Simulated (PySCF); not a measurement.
Db⁷⁰⁺: ionisation energy

Db⁷⁰⁺ [Ar] 3d10 4s2 4p5 [4p1/2^2 4p3/2^3, M_J = 3/2] → Db⁷¹⁺ [Ar] 3d10 4s2 4p4 [4p1/2^2 4p3/2^2, M_J = 2], as a difference of total energies. All numbers are calculated (PySCF 2.14, the two-component X2C-1e Hamiltonian, in an uncontracted even-tempered set (15 s from 14 bohr⁻², ratio 2.8; 14 p from 19 bohr⁻², ratio 2.8; 9 d from 33 bohr⁻², ratio 2.8; 4 f from 79 bohr⁻², ratio 3)). Correlated levels: [Ne] frozen; the 74 highest virtual spinors dropped. "Screened" scales the spin-orbit matrix elements by Boettger's factors to mimic the two-electron term; Breit and QED terms are absent.

```tsv
method	ionisation energy (eV)
GHF (screened spin-orbit)	5341.8
GMP2 (screened spin-orbit)	5343.3
```

Breit and QED terms and the two-electron picture change are absent.

The labels give the starting determinants; with spin-orbit coupling the two ends relaxed to ⟨J²⟩ = 3.75, ⟨L²⟩ = 2.35, ⟨S²⟩ = 1.10 and ⟨J²⟩ = 6.00, ⟨L²⟩ = 3.60, ⟨S²⟩ = 1.64.

For comparison: 5350 ± 60 eV (theoretical estimate listed by NIST; NIST Atomic Spectra Database, ionization energies).
